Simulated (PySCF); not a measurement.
One molecule, a ladder of functionals, a line

Molecule: `COCO[SiH3]`, C2H8O2Si.

Structure with atom numbers: `[CH3:1][O:2][CH2:3][O:4][SiH3:5]`. Each H is labelled by its parent atom.

GIAO shieldings (ppm, equivalent atoms averaged) in PySCF 2.14.0 with density-fitted response routines on the PBE0-D3(BJ)/def2-SVP geometry, basis pcSseg-2, gas phase, non-relativistic:

```tsv
functional	exact exchange (%)	σ(C3)	σ(C1)	σ(O2)	σ(O4)
BLYP	0	72.1	116.0	246.2	256.4
BP86	0	77.0	120.6	252.4	261.9
PBE	0	77.0	120.9	251.8	261.7
B3LYP	20	79.5	121.6	259.6	267.4
mPW1PW91	25	85.3	126.5	266.9	274.0
BHandHLYP	50	89.4	128.7	275.6	280.5
HF	100	105.2	139.4	297.5	298.7
```

Q: Fit each shielding as a line in the percentage of exact exchange.

A: σ(C3) = 75.4 + 0.30 x (rms 1.9 ppm); σ(C1) = 119.2 + 0.20 x (rms 1.8 ppm); σ(O2) = 251.0 + 0.48 x (rms 2.5 ppm); σ(O4) = 260.7 + 0.39 x (rms 2.3 ppm). The functionals also differ in their semilocal parts, which the line can't hold; Hartree–Fock has no correlation at all.

Q: What does the line predict for PBE0 (25 %), and what does the run give?

A: σ(C3): 82.9 predicted, 85.8 computed; σ(C1): 124.2 predicted, 127.2 computed; σ(O2): 263.0 predicted, 267.3 computed; σ(O4): 270.4 predicted, 274.5 computed ppm.

Time and hardware: 8 timed runs behind this (inputs of 13 atoms) took 21 to 48 s of wall time each (median 38 s), on one thread of Arm Neoverse V1 or Arm Neoverse V2. Among them: HF/pcSseg-2 NMR shielding, 21 s; mPW1PW91/pcSseg-2 NMR shielding, 37 s; PBE/pcSseg-2 NMR shielding, 48 s; BLYP/pcSseg-2 NMR shielding, 48 s. Each time covers all that its run computed. The hosts were shared with other jobs.
